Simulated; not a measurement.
Computed with an electronic-structure code on PBE0-D4/def2-TZVP structures; ΔE is electronic, products minus reactants. CCSD(T)/CBS adds triple-zeta CCSD(T) − MP2 to the extrapolated MP2 energy (def2 sets, frozen cores). This one scheme is used for every species. One conformer a species, not always the lowest.

Reaction (ligand exchange at a B–C bond): `NBCN` + NH₃ → `NBN` + CH₃NH₂

`NBCN`:

Z-matrix (Å, degrees):
```
C
B 1 1.576
N 1 1.459 2 113.3
H 1 1.100 2 105.8 3 -118.0
H 1 1.105 2 110.1 3 129.0
N 2 1.391 1 120.9 3 -162.4
H 2 1.200 1 121.3 3 18.4
H 3 1.011 1 110.9 2 53.9
H 3 1.012 1 111.4 2 173.0
H 6 1.007 2 123.5 1 1.5
H 6 1.005 2 123.0 1 -177.1
```

NH₃:

Cartesian coordinates in Å:
```
N 0.135 -0.077 -0.235
H -0.765 -0.533 -0.152
H 0.664 -0.311 0.596
H -0.034 0.921 -0.209
```

`NBN`:

Cartesian coordinates in Å:
```
N -1.138 -0.131 -0.506
B -0.128 0.024 0.463
N 1.240 0.111 0.136
H -0.973 -0.191 -1.496
H -2.107 -0.191 -0.256
H -0.446 0.084 1.619
H 1.947 0.221 0.839
H 1.605 0.071 -0.799
```

CH₃NH₂:

```xyz
7

C    -0.332   -0.275   -0.371
N     0.392    0.214    0.790
H    -0.130    0.259   -1.311
H    -1.406   -0.216   -0.179
H    -0.094   -1.329   -0.528
H     0.177    1.188    0.961
H     1.391    0.159    0.637
```

| species | CCSD(T)/CBS(def2) energy (Eh) |
| --- | --- |
| `NBCN` | -176.50124 |
| NH₃ | -56.50880 |
| `NBN` | -137.29421 |
| CH₃NH₂ | -95.75281 |

**Question.** Work out ΔE.

**Answer.** ΔE = (-137.29421) + (-95.75281) − (-176.50124) − (-56.50880) = -0.03698 Eh = -97.1 kJ/mol.

Largest T1 diagnostic among the species: 0.011.

Leaving LDA and LC-ωPBE aside and taking each functional with its dispersion term where it has one, the values, not all of them listed here, spread over 10.3 kJ/mol, from BHLYP-D4 to revPBE-D4. LDA lies −3.1 kJ/mol from PBE without D4. At CCSD(T), def2-SVP lies −9.4 kJ/mol from the extrapolated value and def2-TZVPP −0.1 kJ/mol. From BLYP to BHLYP (50 % exact exchange), in def2-TZVPP and without D4, ΔE moves by −3.9 kJ/mol.

Wall times of runs on species here (4 to 11 atoms): CCSD(T)/def2-SVP single point (4 runs), 0.51 to 4.9 s each; PBE-D4/def2-TZVPP single point (4 runs), 1.1 to 3.5 s each; PBE0-D4/def2-TZVPP single point (4 runs), 0.46 to 3.4 s each; LC-wPBE/def2-TZVPP single point (2 runs), 0.75 to 4.1 s each; PBE0-D4/def2-TZVP relaxation (4 runs), 2.4 to 65 s each; PBE0-D4/def2-TZVP vibrational analysis (4 runs), 7.5 s to 2.8 min each. They ran on 2 threads of AMD EPYC 7R13 or Intel Xeon Platinum 8259CL (where recorded). Some hosts were shared, so the times are rough. The program was a development build.
